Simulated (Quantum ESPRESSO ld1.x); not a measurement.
Task: The aim is the uranium ion U2+ in [Rn] 5f4. This ld1.x (Quantum ESPRESSO 7.5) run was made with `OMP_NUM_THREADS=1 ld1.x < ld1.in > ld1.out`. Can the result be used? Name any fault.

```
 &input
    zed=92.0,
    iswitch=1,
    rel=1,
    dft='PW',
    config='[Rn] 5f4',
    verbosity='high',
    tr2=1e-3,
    prefix='ld1',
    max_out_wfc=37,
    file_charge='ld1.rho',
 /
```

Output (excerpt):

```
     Program LD1 v.7.5 starts

     --------------------------- All-electron run ----------------------------

     scalar relativistic calculation

     atomic number is 92.00
     dft =PW   lsd =0 sic =0 latt =0  beta=0.20 tr2=1.0E-03
     Exchange-correlation= PW
                           (   1   4   0   0   0   0   0)
     mesh =2141 r(mesh) =  99.30654 a.u. xmin = -8.00 dx = 0.00800
     1 Ry =  13.60569312 eV, c = 137.03599908

     n l     nl                  e(Ry)          e(Ha)          e(eV)
     1 0     1S 1( 2.00)   -8528.314199633   -4264.157099816-116033.6258567
     2 0     2S 1( 2.00)   -1595.228344179    -797.614172089 -21704.1873120
     2 1     2P 1( 6.00)   -1325.018451227    -662.509225613 -18027.7944297
     3 0     3S 1( 2.00)    -403.240093170    -201.620046585  -5486.3609626
     3 1     3P 1( 6.00)    -328.281751920    -164.140875960  -4466.5007745
     4 0     4S 1( 2.00)    -103.164574069     -51.582287035  -1403.6255360
     4 1     4P 1( 6.00)     -78.686127901     -39.343063950  -1070.5793093
     3 2     3D 1(10.00)    -263.395195592    -131.697597796  -3583.6742013
     5 0     5S 1( 2.00)     -23.434556888     -11.717278444   -318.8433895
     5 1     5P 1( 6.00)     -15.853300361      -7.926650180   -215.6951397
     4 2     4D 1(10.00)     -54.118418031     -27.059209016   -736.3185880
     6 0     6S 1( 2.00)      -4.279209858      -2.139604929    -58.2216161
     5 2     5D 1(10.00)      -7.919101621      -3.959550810   -107.7448665
     4 3     4F 1(14.00)     -28.059872319     -14.029936160   -381.7740118
     6 1     6P 1( 6.00)      -2.508580334      -1.254290167    -34.1309742
     5 3     5F 1( 4.00)      -0.984163548      -0.492081774    -13.3902272

     final scf error:  5.4E-04 reached in   7 iterations

     Etot =  -55928.366927 Ry,  -27964.183464 Ha, -760944.197280 eV

     Ekin =   65849.275183 Ry,   32924.637591 Ha,  895925.030506 eV
     Encl = -141622.121924 Ry,  -70811.060962 Ha,-1926867.130331 eV
     Eh   =   20760.331509 Ry,   10380.165754 Ha,  282458.699643 eV
     Exc  =    -915.851694 Ry,    -457.925847 Ha,  -12460.797098 eV
```

Result: No (inaccurate). The line at issue: tr2=1e-3. The cycle stops early, after 7 iterations, and the energy is off by +0.2587 hartree against the sound run. The sound input gives -27964.442 hartree.

Of two timed runs behind this (1 unconverged or failed), the shorter lasted 0.6 s of wall time and the longer 0.71 s, on one thread (processor not recorded).
